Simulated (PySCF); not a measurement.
2,3,3,3-tetrafluoropropene, C3H2F4.
SMILES with atom numbers: `[CH2:1]=[C:2]([F:3])[C:4]([F:5])([F:6])[F:7]` (hydrogens: H8, H9 on C1)

The same species was optimised twice, with GFN2-xTB and with PBE0-D3(BJ)/def2-SVP (PySCF), and the same property calculations (PySCF, gas phase) were run on both structures.

```
     coordinate  GFN2-xTB  PBE0-D3(BJ)/def2-SVP  change
      C2–F3 (Å)     1.340                 1.326  -0.014
      C4–F7 (Å)     1.339                 1.330  -0.009
      C2–C4 (Å)     1.515                 1.507  -0.008
      C1=C2 (Å)     1.318                 1.325  +0.007
      C4–F6 (Å)     1.338                 1.332  -0.006
      C4–F5 (Å)     1.338                 1.332  -0.006
   C2–C4–F5 (°)     112.2                 110.7    -1.5
   C2–C4–F6 (°)     112.2                 110.8    -1.4
   F6–C4–F7 (°)     107.0                 108.4    +1.4
   F5–C4–F7 (°)     107.0                 108.3    +1.3
   F3–C2–C4 (°)     112.0                 111.2    -0.8
   C1–C2–F3 (°)     122.6                 123.4    +0.8
   F5–C4–F6 (°)     107.0                 107.6    +0.6
   C2–C4–F7 (°)     111.1                 111.1     0.0
C1–C2–C4–F5 (°)      -119                  -120      -1
```

Rotational constants: A = 3737, B = 2426, C = 1977 MHz (GFN2-xTB) against A = 3729, B = 2488, C = 2014 MHz (PBE0-D3(BJ)/def2-SVP). Point groups within 0.08 Å: Cs and Cs. Atoms that the bonding makes alike are paired by their places after alignment.

On the GFN2-xTB structure: lowest singlet, TDDFT (eV) 7.58 [wB97X-D/def2-SVPD]; lowest triplet, Tamm–Dancoff (eV) 4.49 [wB97X-D/def2-SVPD]; isotropic polarisability (au) 40.6 [wB97X-D/def2-SVPD]; HOMO (eV) -10.64 [wB97X-D/def2-SVPD]; LUMO (eV) 0.90 [wB97X-D/def2-SVPD]; dipole (D) 2.37 [wB97X-D/def2-SVPD]; HOMO (eV) -8.65 [PBE0/pcSseg-1]; LUMO (eV) -0.79 [PBE0/pcSseg-1]; dipole (D) 2.19 [PBE0/pcSseg-1]; GIAO shielding of C1 (ppm) 82.4 [PBE0/pcSseg-1]; GIAO shielding of C2 (ppm) 22.0 [PBE0/pcSseg-1]; GIAO shielding of F3 (ppm) 292.6 [PBE0/pcSseg-1]; GIAO shielding of C4 (ppm) 59.1 [PBE0/pcSseg-1]; GIAO shielding of F5/F6/F7 (mean) (ppm) 258.5 [PBE0/pcSseg-1].

**Question.** What do these properties become on the PBE0-D3(BJ)/def2-SVP structure?

**Answer.** 
```
                                    property              level  on GFN2-xTB  on PBE0-D3(BJ)/def2-SVP  change
                  lowest singlet, TDDFT (eV)  wB97X-D/def2-SVPD         7.58                     7.56   -0.02
           lowest triplet, Tamm–Dancoff (eV)  wB97X-D/def2-SVPD         4.49                     4.45   -0.04
               isotropic polarisability (au)  wB97X-D/def2-SVPD         40.6                     40.7    +0.1
                                   HOMO (eV)  wB97X-D/def2-SVPD       -10.64                   -10.51   +0.13
                                   LUMO (eV)  wB97X-D/def2-SVPD         0.90                     0.99   +0.09
                                  dipole (D)  wB97X-D/def2-SVPD         2.37                     2.22   -0.15
energy, GFN2-xTB geometry as zero (kcal/mol)  wB97X-D/def2-SVPD          0.0                     -0.4    -0.4
                                   HOMO (eV)      PBE0/pcSseg-1        -8.65                    -8.52   +0.13
                                   LUMO (eV)      PBE0/pcSseg-1        -0.79                    -0.69   +0.10
                                  dipole (D)      PBE0/pcSseg-1         2.19                     2.04   -0.15
energy, GFN2-xTB geometry as zero (kcal/mol)      PBE0/pcSseg-1          0.0                     -0.3    -0.3
                  GIAO shielding of C1 (ppm)      PBE0/pcSseg-1         82.4                     82.4     0.0
                  GIAO shielding of C2 (ppm)      PBE0/pcSseg-1         22.0                     21.5    -0.5
                  GIAO shielding of F3 (ppm)      PBE0/pcSseg-1        292.6                    294.6    +2.0
                  GIAO shielding of C4 (ppm)      PBE0/pcSseg-1         59.1                     61.2    +2.1
     GIAO shielding of F5/F6/F7 (mean) (ppm)      PBE0/pcSseg-1        258.5                    265.2    +6.7
```

The heavy atoms differ by 0.023 Å rms after alignment (one structure mirrored). Among bonds between heavy atoms C2–F3 changes most (-0.014 Å). Changes are differences of the printed values. Neither structure is proved a minimum here.

Conformer computed: `[CH2:1]=[C:2]([F:3])[C:4]([F:5])([F:6])[F:7]`: C1–C2–C4–F5 -120°.

Note: wB97X-D ran without an empirical dispersion term, which enters the total energy and its gradient alone.

Wall times with 9 atoms in the input: PBE0/pcSseg-1 NMR shielding (2 runs), 9.3 to 10 s each; TDDFT wB97X-D/def2-SVPD (2 runs), 30 to 43 s each; PBE0-D3(BJ)/def2-SVP geometry optimisation, 42 s. They ran on one thread (processor not recorded). The times give a sense of scale, and aren't a controlled comparison.
